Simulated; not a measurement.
Results of a calculation; reference values are marked as such.
Problem. Level of theory: scalar-relativistic Kohn-Sham, LB94 model potential, spin-unpolarised, spherical densities, finite nucleus; Fermi nuclear charge, rms radius of each element as measured or else 0.836 A^(1/3) + 0.57 fm (a radial shooting solver on a logarithmic mesh with Libxc functionals). Response by self-consistent Sternheimer equations with the Hartree and adiabatic LDA kernel, the relativistic mass of each level held fixed and spin-orbit coupling left out. For heavy and open-shell atoms this level of theory can miss by tens of per cent. Rank Fr+, Sg, Sm+, Os+, Tc, Zn3+, W, Pa (NIST ground configurations) by static dipole polarisability, largest first.

Solution. Pa 122.3, Tc 57.37, Sm+ 56.28, W 54.23, Sg 50.70, Os+ 23.26, Fr+ 19.90, Zn3+ 1.466 bohr^3.

Cost: 8 timed runs behind this took 0.4 to 4.6 s of wall time each (median 1.1 s), on one thread (processor not recorded).
